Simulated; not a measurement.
Values are calculated unless marked as measured or tabulated.
Species: Mc. Configuration: [Rn] 5f14 6d9.75 7s2 7p3.25 (fractional occupations, a model configuration). Code: a radial shooting solver on a logarithmic mesh with Libxc functionals. Model: Dirac Kohn-Sham, RPBE, spin-unpolarised, spherical densities, finite nucleus; open shells fill j = l - 1/2 first; Fermi nuclear charge, rms radius 6.1 fm (estimated from 0.836 A^(1/3) + 0.57 fm).

Unscreened Slater integrals over Kohn-Sham orbitals (eV). Large and small components are both included.

F0(7p3/2,7p3/2): 6.5374
F2(7p3/2,7p3/2): 3.3993
F0(7p3/2,7p1/2): 7.6441
G2(7p3/2,7p1/2): 3.1288
F0(7p3/2,7s1/2): 7.9999
G1(7p3/2,7s1/2): 2.9497
F0(7p3/2,6d5/2): 8.3192
F2(7p3/2,6d5/2): 2.4357
G1(7p3/2,6d5/2): 0.94636
G3(7p3/2,6d5/2): 0.76548
F0(7p1/2,7p1/2): 9.7715
F0(7p1/2,7s1/2): 10.643
G1(7p1/2,7s1/2): 7.0423
F0(7p1/2,6d5/2): 11.582
G3(7p1/2,6d5/2): 2.6176
F0(7s1/2,7s1/2): 11.842
F0(7s1/2,6d5/2): 13.310
G2(7s1/2,6d5/2): 4.7252
F0(6d5/2,6d5/2): 16.147
F2(6d5/2,6d5/2): 8.6241
F4(6d5/2,6d5/2): 5.8125

Timing: the calculation behind this took 0.29 s (wall time) on one thread (processor not recorded).
